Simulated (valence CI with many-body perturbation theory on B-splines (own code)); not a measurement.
# Energy levels of Mc⁷⁴⁺

Computed by valence CI with perturbative core correlation (CI+MBPT): five valence electrons over a frozen Dirac-Fock core [Kr], radial functions for each j: 7 s, 7 p, 8 d, 6 f, 4 g, 1 h, with the one-electron correlation potential Σ1, the two-electron term Σ2, the three-electron term Σ3, Breit, model QED; selected CI, second order for the rest, scaled by the run's own slope (own B-spline code, finite nucleus).

The last digits are not significant, and no measured levels were compared; by estimate large intervals hold to a few tenths of a per cent, small ones and those within an open d or f shell to about a per cent. The list stops below the first excitations out of the core. Only levels of the ground parity were solved; by the run's estimate the other parity begins above the list, which can be wrong where configurations are misplaced. The start configuration was taken from a lighter ion of the sequence.

Levels 1 to 10 of 10, with energies above the lowest level, (4d3/2^4 4d5/2) J=5/2. "Leading %" is the weight of the configuration and term that name the level; weights of strongly mixed levels are sums over their largest components and can fall short, so below about 35 % the name and the second component can differ from the true leading terms, or belong to a minority configuration. In the jj column 3d3/2^4 stands for four electrons in 3d with j = 3/2. Lifetimes count E1, E2, E3, M1 and M2 decay at the calculated energies, and are blank where another channel may lead or the interval is too uncertain; long ones can be off by a factor of two.

```tsv
No.	Configuration	Term	J	E (cm⁻¹)	Leading %	g	Lifetime	Second component	Leading jj
1	4d⁵	²D	5/2	0	29	1.206		21 % 4d⁵ ²F	4d3/2^4 4d5/2 (100 %)
2	4d⁵	⁶S	5/2	1364600	27	1.303	14.4 ns	26 % 4d⁵ ⁴P	4d3/2^3 4d5/2^2 (99 %)
3	4d⁵	⁴G	7/2	1428000	28	1.167	34.0 ns	26 % 4d⁵ ²F	4d3/2^3 4d5/2^2 (100 %)
4	4d⁵	²H	11/2	1439200	48	1.082		26 % 4d⁵ ⁴G	4d3/2^3 4d5/2^2 (100 %)
5	4d⁵	⁴D	3/2	1440500	36	1.091	17.1 ns	24 % 4d⁵ ⁴P	4d3/2^3 4d5/2^2 (100 %)
6	4d⁵	²G	9/2	1471900	39	1.121	13.0 μs	22 % 4d⁵ ⁴F	4d3/2^3 4d5/2^2 (100 %)
7	4d⁵	²D	5/2	1496700	44	1.112	1.33 μs	22 % 4d⁵ ²F	4d3/2^3 4d5/2^2 (99 %)
8	4d⁵	²F	7/2	1518400	39	1.046	858 ns	39 % 4d⁵ ²G	4d3/2^3 4d5/2^2 (100 %)
9	4d⁵	²S	1/2	1529600	38	1.658	4.34 μs	28 % 4d⁵ ⁴P	4d3/2^3 4d5/2^2 (99 %)
10	4d⁵	²D	3/2	1635100	69	0.813	353 ns	14 % 4d⁵ ⁴F	4d3/2^3 4d5/2^2 (99 %)
```

The ionisation energy to 4d⁴ ³P0 of the next ion comes out as 5747.3 eV. All 10 levels together are meant to be complete up to 2142000 cm⁻¹.

Cost: the calculation behind this took 77 s (wall time) on one thread of Arm Neoverse V1. The host was shared with other jobs.
